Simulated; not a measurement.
Nudged elastic band run: AlF$_{5}$H$_{4}$O$_{2}$W

input.yaml

```yaml
crystal:
  periodic: [false, false, false]
  atoms:
    - { symbol: W, position_ang: [-0.357601, -0.229158, -0.279342] }
    - { symbol: F, position_ang: [-0.950509, -0.89981, 1.373585] }
    - { symbol: F, position_ang: [1.604326, -0.116634, 0.563928] }
    - { symbol: O, position_ang: [-0.367858, 1.44158, 0.272749] }
    - { symbol: H, position_ang: [0.635463, 2.180016, 1.119816] }
    - { symbol: F, position_ang: [-2.038804, -0.40743, -1.017937] }
    - { symbol: F, position_ang: [0.366182, -1.967805, -0.536192] }
    - { symbol: F, position_ang: [0.399536, 0.172553, -1.946409] }
    - { symbol: O, position_ang: [1.480058, 2.364101, 1.699968] }
    - { symbol: Al, position_ang: [2.815344, 1.027629, 1.315415] }
    - { symbol: H, position_ang: [3.245776, 0.480895, 2.74843] }
    - { symbol: H, position_ang: [3.739237, 1.577557, 0.148622] }
    - { symbol: H, position_ang: [1.182651, 2.441006, 2.627167] }
basis:
  gaussian: { orbitals: def2-SVP }
hamiltonian:
  xc: pbe
neb:
  order_check: false
  images: 5
  f_tol: 0.05
  max_iterations: 60
  final_atoms:
    - { symbol: W, position_ang: [0.5816244, 0.2199076, -0.57096082] }
    - { symbol: F, position_ang: [0.69350655, 0.72345811, 2.98628304] }
    - { symbol: F, position_ang: [1.5960561, -0.06826349, -2.09253836] }
    - { symbol: O, position_ang: [0.26711528, 2.04562797, -0.93601417] }
    - { symbol: H, position_ang: [-0.51351673, 2.39842367, -1.40738978] }
    - { symbol: F, position_ang: [-0.62062185, 0.36645003, 1.13443898] }
    - { symbol: F, position_ang: [0.49949488, -1.63017078, -0.25059606] }
    - { symbol: F, position_ang: [-1.14941213, -0.02270669, -1.32117334] }
    - { symbol: O, position_ang: [1.87980886, 0.56069399, 0.62210164] }
    - { symbol: Al, position_ang: [2.44035408, 0.88911641, 2.39225915] }
    - { symbol: H, position_ang: [3.25571519, -0.37833266, 2.90008675] }
    - { symbol: H, position_ang: [2.85807454, 2.4201575, 2.50448222] }
    - { symbol: H, position_ang: [-0.03439818, 0.54013835, 2.12882074] }
  initial_path:
    images:
      - { positions_ang: [[-0.357601, -0.229158, -0.279342], [-0.950509, -0.89981, 1.373585], [1.604326, -0.116634, 0.563928], [-0.367858, 1.44158, 0.272749], [0.635463, 2.180016, 1.119816], [-2.038804, -0.40743, -1.017937], [0.366182, -1.967805, -0.536192], [0.399536, 0.172553, -1.946409], [1.480058, 2.364101, 1.699968], [2.815344, 1.027629, 1.315415], [3.245776, 0.480895, 2.74843], [3.739237, 1.577557, 0.148622], [1.182651, 2.441006, 2.627167]] }
      - { positions_ang: [[-0.22928281, -0.14881813, -0.20253768], [-0.63837077, -0.63375852, 1.63163978], [1.69504062, -0.05931148, 0.37202113], [-0.25196327, 1.61063365, 0.19858794], [0.20729102, 2.22235359, 0.52849113], [-1.96645691, -0.28215677, -0.70731315], [0.26834668, -1.92359083, -0.40530202], [0.28709315, 0.15080841, -1.92965128], [1.46933035, 2.08974819, 1.38806702], [2.83953523, 1.07751084, 1.45871221], [3.3199127, 0.23039938, 2.42287692], [3.68268777, 1.82043308, 0.95860057], [1.07063725, 1.91024859, 2.37560742]] }
      - { positions_ang: [[-0.10096463, -0.06847826, -0.12573335], [-0.32623255, -0.36770704, 1.88969457], [1.78575524, -0.00198897, 0.18011426], [-0.13606854, 1.77968729, 0.12442688], [-0.22088097, 2.26469118, -0.06283373], [-1.89410983, -0.15688355, -0.3966893], [0.17051137, -1.87937666, -0.27441203], [0.1746503, 0.12906383, -1.91289357], [1.4586027, 1.81539538, 1.07616605], [2.86372646, 1.12739268, 1.60200942], [3.3940494, -0.02009625, 2.09732385], [3.62613855, 2.06330916, 1.76857913], [0.95862351, 1.37949119, 2.12404783]] }
      - { positions_ang: [[0.02735356, 0.01186161, -0.04892903], [-0.01409432, -0.10165557, 2.14774935], [1.87646985, 0.05533355, -0.01179261], [-0.02017381, 1.94874094, 0.05026581], [-0.64905295, 2.30702878, -0.6541586], [-1.82176274, -0.03161032, -0.08606545], [0.07267605, -1.83516249, -0.14352205], [0.06220745, 0.10731924, -1.89613585], [1.44787504, 1.54104257, 0.76426507], [2.88791769, 1.17727452, 1.74530664], [3.4681861, -0.27059187, 1.77177077], [3.56958932, 2.30618525, 2.5785577], [0.84660976, 0.84873378, 1.87248825]] }
      - { positions_ang: [[0.2121105, 0.08121028, -0.22293963], [0.22177263, 0.17338233, 2.42726058], [1.7829986, 0.01413454, -0.70537453], [0.07558922, 1.98103662, -0.27849418], [-0.60387421, 2.33749374, -0.90523566], [-1.42138244, 0.10107646, 0.32076936], [0.21494899, -1.76683192, -0.17921339], [-0.34166574, 0.06397726, -1.70448168], [1.59185298, 1.21425971, 0.71687726], [2.73872982, 1.08122181, 1.96095748], [3.39736246, -0.30650547, 2.14787609], [3.33241772, 2.344176, 2.55386587], [0.55294045, 0.74586864, 1.95793241]] }
      - { positions_ang: [[0.39686745, 0.15055894, -0.39695022], [0.45763959, 0.44842022, 2.70677181], [1.68952735, -0.02706448, -1.39895644], [0.17135225, 2.01333229, -0.60725417], [-0.55869547, 2.36795871, -1.15631272], [-1.02100214, 0.23376325, 0.72760417], [0.35722194, -1.69850135, -0.21490472], [-0.74553893, 0.02063529, -1.51282751], [1.73583092, 0.88747685, 0.66948945], [2.58954195, 0.98516911, 2.17660831], [3.32653883, -0.34241906, 2.52398142], [3.09524613, 2.38216675, 2.52917405], [0.25927113, 0.64300349, 2.04337658]] }
      - { positions_ang: [[0.5816244, 0.2199076, -0.57096082], [0.69350655, 0.72345811, 2.98628304], [1.5960561, -0.06826349, -2.09253836], [0.26711528, 2.04562797, -0.93601417], [-0.51351673, 2.39842367, -1.40738978], [-0.62062185, 0.36645003, 1.13443898], [0.49949488, -1.63017078, -0.25059606], [-1.14941213, -0.02270669, -1.32117334], [1.87980886, 0.56069399, 0.62210164], [2.44035408, 0.88911641, 2.39225915], [3.25571519, -0.37833266, 2.90008675], [2.85807454, 2.4201575, 2.50448222], [-0.03439818, 0.54013835, 2.12882074]] }
```

Run as:

```bash
$ dft run input.yaml --threads 4 --pin off --max-ram 5120MiB --backend cpu --events-out ev --progress --plain --runs-dir out
```

Output, in part (warnings, iteration lines):

```
NEB end point (image 0): max|allowed force component| = 2.588e-2 eV/Å (the criterion of neb.relax_end_points is 1.000e-2)
NEB end point (image 6): max|allowed force component| = 2.888e-2 eV/Å (the criterion of neb.relax_end_points is 1.000e-2)
NEB iter   1: max|band force component| = 1.351e2 eV/Å  barrier→ = 26.6111 eV  barrier← = 26.3928 eV  Δτ_max = 0.2000 Å  (419 SCF iters)
NEB iter   2: max|band force component| = 2.559e1 eV/Å  barrier→ = 7.4449 eV  barrier← = 7.2266 eV  Δτ_max = 0.2000 Å  (227 SCF iters)
NEB iter   3: max|band force component| = 1.558e1 eV/Å  barrier→ = 4.1813 eV  barrier← = 3.9630 eV  Δτ_max = 0.2000 Å  (202 SCF iters)
NEB iter   4: max|band force component| = 6.804e0 eV/Å  barrier→ = 2.6553 eV  barrier← = 2.4370 eV  Δτ_max = 0.2000 Å  (204 SCF iters)
NEB iter   5: max|band force component| = 4.146e0 eV/Å  barrier→ = 2.4073 eV  barrier← = 2.1890 eV  Δτ_max = 0.1982 Å  (192 SCF iters)
NEB iter   6: max|band force component| = 2.407e0 eV/Å  barrier→ = 2.1519 eV  barrier← = 1.9336 eV  Δτ_max = 0.2000 Å  (186 SCF iters)
NEB iter   7: max|band force component| = 1.655e0 eV/Å  barrier→ = 1.9016 eV  barrier← = 1.6833 eV  Δτ_max = 0.2000 Å  (186 SCF iters)
NEB iter   8: max|band force component| = 1.587e0 eV/Å  barrier→ = 1.7706 eV  barrier← = 1.5523 eV  Δτ_max = 0.1003 Å  (189 SCF iters)
NEB iter   9: max|band force component| = 7.547e-1 eV/Å  barrier→ = 1.6741 eV  barrier← = 1.4558 eV  Δτ_max = 0.2000 Å  (185 SCF iters)
NEB iter  10: max|band force component| = 1.579e0 eV/Å  barrier→ = 1.5017 eV  barrier← = 1.2834 eV  Δτ_max = 0.1007 Å  (189 SCF iters)
NEB iter  11: max|band force component| = 7.567e-1 eV/Å  barrier→ = 1.4247 eV  barrier← = 1.2064 eV  Δτ_max = 0.2000 Å  (185 SCF iters)
NEB iter  12: max|band force component| = 9.457e-1 eV/Å  barrier→ = 1.4252 eV  barrier← = 1.2069 eV  Δτ_max = 0.1009 Å  (193 SCF iters)
NEB iter  13: max|band force component| = 5.116e-1 eV/Å  barrier→ = 1.4271 eV  barrier← = 1.2088 eV  Δτ_max = 0.1008 Å  (183 SCF iters)
NEB iter  14: max|band force component| = 4.277e-1 eV/Å  barrier→ = 1.4253 eV  barrier← = 1.2070 eV  CI = image 2  Δτ_max = 0.1021 Å  (184 SCF iters)
NEB iter  15: max|band force component| = 2.723e-1 eV/Å  barrier→ = 1.4097 eV  barrier← = 1.1914 eV  CI = image 2  Δτ_max = 0.2000 Å  (180 SCF iters)
NEB iter  16: max|band force component| = 5.661e-1 eV/Å  barrier→ = 1.4368 eV  barrier← = 1.2185 eV  CI = image 2  Δτ_max = 0.1001 Å  (183 SCF iters)
NEB iter  17: max|band force component| = 2.349e-1 eV/Å  barrier→ = 1.4181 eV  barrier← = 1.1998 eV  CI = image 2  Δτ_max = 0.2000 Å  (177 SCF iters)
NEB iter  18: max|band force component| = 2.865e-1 eV/Å  barrier→ = 1.4097 eV  barrier← = 1.1914 eV  CI = image 2  Δτ_max = 0.1008 Å  (193 SCF iters)
NEB iter  19: max|band force component| = 2.456e-1 eV/Å  barrier→ = 1.4116 eV  barrier← = 1.1933 eV  CI = image 2  Δτ_max = 0.1013 Å  (176 SCF iters)
NEB iter  20: max|band force component| = 2.917e-1 eV/Å  barrier→ = 1.4297 eV  barrier← = 1.2114 eV  CI = image 2  Δτ_max = 0.0504 Å  (177 SCF iters)
NEB iter  21: max|band force component| = 2.269e-1 eV/Å  barrier→ = 1.4384 eV  barrier← = 1.2201 eV  CI = image 2  Δτ_max = 0.0500 Å  (171 SCF iters)
NEB iter  22: max|band force component| = 2.621e-1 eV/Å  barrier→ = 1.4491 eV  barrier← = 1.2308 eV  CI = image 2  Δτ_max = 0.0498 Å  (170 SCF iters)
NEB iter  23: max|band force component| = 2.962e-1 eV/Å  barrier→ = 1.4598 eV  barrier← = 1.2415 eV  CI = image 2  Δτ_max = 0.0995 Å  (168 SCF iters)
NEB iter  24: max|band force component| = 3.651e-1 eV/Å  barrier→ = 1.4797 eV  barrier← = 1.2614 eV  CI = image 2  Δτ_max = 0.2000 Å  (172 SCF iters)
NEB iter  25: max|band force component| = 7.147e-1 eV/Å  barrier→ = 1.5087 eV  barrier← = 1.2904 eV  CI = image 2  Δτ_max = 0.1002 Å  (182 SCF iters)
NEB iter  26: max|band force component| = 4.164e-1 eV/Å  barrier→ = 1.5225 eV  barrier← = 1.3042 eV  CI = image 2  Δτ_max = 0.2000 Å  (170 SCF iters)
NEB iter  27: max|band force component| = 1.408e0 eV/Å  barrier→ = 1.5561 eV  barrier← = 1.3378 eV  CI = image 2  Δτ_max = 0.1023 Å  (185 SCF iters)
NEB iter  28: max|band force component| = 5.896e-1 eV/Å  barrier→ = 1.5644 eV  barrier← = 1.3461 eV  CI = image 2  Δτ_max = 0.1999 Å  (181 SCF iters)
NEB iter  29: max|band force component| = 7.252e-1 eV/Å  barrier→ = 1.5881 eV  barrier← = 1.3698 eV  CI = image 2  Δτ_max = 0.1984 Å  (182 SCF iters)
NEB iter  30: max|band force component| = 8.503e-1 eV/Å  barrier→ = 1.6177 eV  barrier← = 1.3994 eV  CI = image 2  Δτ_max = 0.1978 Å  (174 SCF iters)
NEB iter  31: max|band force component| = 9.956e-1 eV/Å  barrier→ = 1.6651 eV  barrier← = 1.4467 eV  CI = image 2  Δτ_max = 0.2000 Å  (180 SCF iters)
NEB iter  32: max|band force component| = 1.179e0 eV/Å  barrier→ = 1.7474 eV  barrier← = 1.5291 eV  CI = image 2  Δτ_max = 0.1996 Å  (187 SCF iters)
NEB iter  33: max|band force component| = 1.387e0 eV/Å  barrier→ = 1.8138 eV  barrier← = 1.5955 eV  CI = image 2  Δτ_max = 0.2000 Å  (175 SCF iters)
NEB iter  34: max|band force component| = 1.530e0 eV/Å  barrier→ = 1.7857 eV  barrier← = 1.5674 eV  CI = image 2  Δτ_max = 0.2000 Å  (177 SCF iters)
NEB iter  35: max|band force component| = 1.622e0 eV/Å  barrier→ = 1.7357 eV  barrier← = 1.5174 eV  CI = image 2  Δτ_max = 0.2000 Å  (185 SCF iters)
NEB iter  36: max|band force component| = 1.433e0 eV/Å  barrier→ = 1.5617 eV  barrier← = 1.3434 eV  CI = image 2  Δτ_max = 0.2000 Å  (185 SCF iters)
NEB iter  37: max|band force component| = 1.177e0 eV/Å  barrier→ = 1.4672 eV  barrier← = 1.2489 eV  CI = image 2  Δτ_max = 0.2000 Å  (182 SCF iters)
NEB iter  38: max|band force component| = 9.877e-1 eV/Å  barrier→ = 1.2878 eV  barrier← = 1.0695 eV  CI = image 2  Δτ_max = 0.2000 Å  (183 SCF iters)
NEB iter  39: max|band force component| = 7.980e-1 eV/Å  barrier→ = 1.1585 eV  barrier← = 0.9402 eV  CI = image 2  Δτ_max = 0.2000 Å  (190 SCF iters)
NEB iter  40: max|band force component| = 8.506e-1 eV/Å  barrier→ = 1.0835 eV  barrier← = 0.8652 eV  CI = image 2  Δτ_max = 0.2000 Å  (189 SCF iters)
NEB iter  41: max|band force component| = 2.906e0 eV/Å  barrier→ = 1.0371 eV  barrier← = 0.8188 eV  CI = image 4  Δτ_max = 0.2000 Å  (176 SCF iters)
NEB iter  42: max|band force component| = 1.783e0 eV/Å  barrier→ = 1.3134 eV  barrier← = 1.0951 eV  CI = image 2  Δτ_max = 0.2000 Å  (197 SCF iters)
NEB iter  43: max|band force component| = 2.197e0 eV/Å  barrier→ = 1.0426 eV  barrier← = 0.8243 eV  CI = image 4  Δτ_max = 0.2000 Å  (190 SCF iters)
NEB iter  44: max|band force component| = 1.390e0 eV/Å  barrier→ = 1.2664 eV  barrier← = 1.0481 eV  CI = image 2  Δτ_max = 0.2000 Å  (193 SCF iters)
NEB iter  45: max|band force component| = 1.878e0 eV/Å  barrier→ = 1.0404 eV  barrier← = 0.8221 eV  CI = image 4  Δτ_max = 0.2000 Å  (186 SCF iters)
NEB iter  46: max|band force component| = 1.363e0 eV/Å  barrier→ = 1.3856 eV  barrier← = 1.1673 eV  CI = image 2  Δτ_max = 0.1991 Å  (193 SCF iters)
NEB iter  47: max|band force component| = 1.106e0 eV/Å  barrier→ = 1.1624 eV  barrier← = 0.9441 eV  CI = image 2  Δτ_max = 0.1989 Å  (191 SCF iters)
NEB iter  48: max|band force component| = 1.274e0 eV/Å  barrier→ = 1.1148 eV  barrier← = 0.8965 eV  CI = image 2  Δτ_max = 0.2000 Å  (179 SCF iters)
NEB iter  49: max|band force component| = 1.790e0 eV/Å  barrier→ = 1.0452 eV  barrier← = 0.8269 eV  CI = image 2  Δτ_max = 0.1018 Å  (182 SCF iters)
NEB iter  50: max|band force component| = 1.944e0 eV/Å  barrier→ = 1.0391 eV  barrier← = 0.8208 eV  CI = image 4  Δτ_max = 0.1011 Å  (177 SCF iters)
NEB iter  51: max|band force component| = 1.179e0 eV/Å  barrier→ = 1.0655 eV  barrier← = 0.8472 eV  CI = image 2  Δτ_max = 0.2000 Å  (182 SCF iters)
NEB iter  52: max|band force component| = 1.973e0 eV/Å  barrier→ = 1.3162 eV  barrier← = 1.0979 eV  CI = image 2  Δτ_max = 0.1007 Å  (185 SCF iters)
NEB iter  53: max|band force component| = 1.975e0 eV/Å  barrier→ = 1.3164 eV  barrier← = 1.0981 eV  CI = image 2  Δτ_max = 0.1986 Å  (182 SCF iters)
NEB iter  54: max|band force component| = 1.797e0 eV/Å  barrier→ = 1.3508 eV  barrier← = 1.1325 eV  CI = image 2  Δτ_max = 0.2000 Å  (178 SCF iters)
NEB iter  55: max|band force component| = 1.971e0 eV/Å  barrier→ = 1.3442 eV  barrier← = 1.1259 eV  CI = image 2  Δτ_max = 0.1993 Å  (186 SCF iters)
NEB iter  56: max|band force component| = 2.048e0 eV/Å  barrier→ = 1.2983 eV  barrier← = 1.0800 eV  CI = image 2  Δτ_max = 0.2000 Å  (184 SCF iters)
NEB iter  57: max|band force component| = 1.567e0 eV/Å  barrier→ = 1.1414 eV  barrier← = 0.9231 eV  CI = image 2  Δτ_max = 0.2000 Å  (187 SCF iters)
NEB iter  58: max|band force component| = 1.608e0 eV/Å  barrier→ = 1.1783 eV  barrier← = 0.9600 eV  CI = image 2  Δτ_max = 0.1992 Å  (179 SCF iters)
NEB iter  59: max|band force component| = 1.141e0 eV/Å  barrier→ = 1.0863 eV  barrier← = 0.8680 eV  CI = image 2  Δτ_max = 0.1988 Å  (185 SCF iters)
NEB iter  60: max|band force component| = 2.631e0 eV/Å  barrier→ = 1.0376 eV  barrier← = 0.8193 eV  CI = image 4  Δτ_max = 0.2000 Å  (186 SCF iters)
Error: NEB band did not converge after 60 iterations: max|band force component| = 2.63e0 eV/Å (threshold 5.0e-2); raise `neb.max_iterations` in a new run, which can start from the last band evaluated (`neb.initial_path`, with `crystal.atoms` and `neb.final_atoms` set to its first and last images), …
```

The run ended unconverged. The band didn't meet its force threshold, so its energies are provisional: the largest band force was still 2.63 eV/Å, and over the last iterations the top moved between 1.04 and 1.18 eV. Neighbouring images lie up to 3.8 Å apart, so the band is torn or far too coarse. The orbitals stay closed-shell, which can raise the energy where a bond breaks towards radicals; this wasn't checked here.

Final band (atoms are numbered from 1 in the order of the input):

```tsv
image	path coordinate (Å)	energy (kJ/mol)	W1–F2 (Å)	F3–Al10 (Å)	H5–O9 (Å)
0	0.00	0.0	1.88	1.83	1.04
1	3.83	31.7	1.88	1.80	3.11
2	7.66	96.5	1.88	1.87	2.98
3	10.48	64.4	1.92	1.84	2.95
4	13.31	100.1	3.53	1.86	3.66
5	16.13	91.0	4.17	3.34	3.71
6	18.95	21.1	3.59	4.66	3.64
```

The run took 12 min on 4 threads of Arm Neoverse V2, with other jobs on the host, peak memory 0.29 GiB.
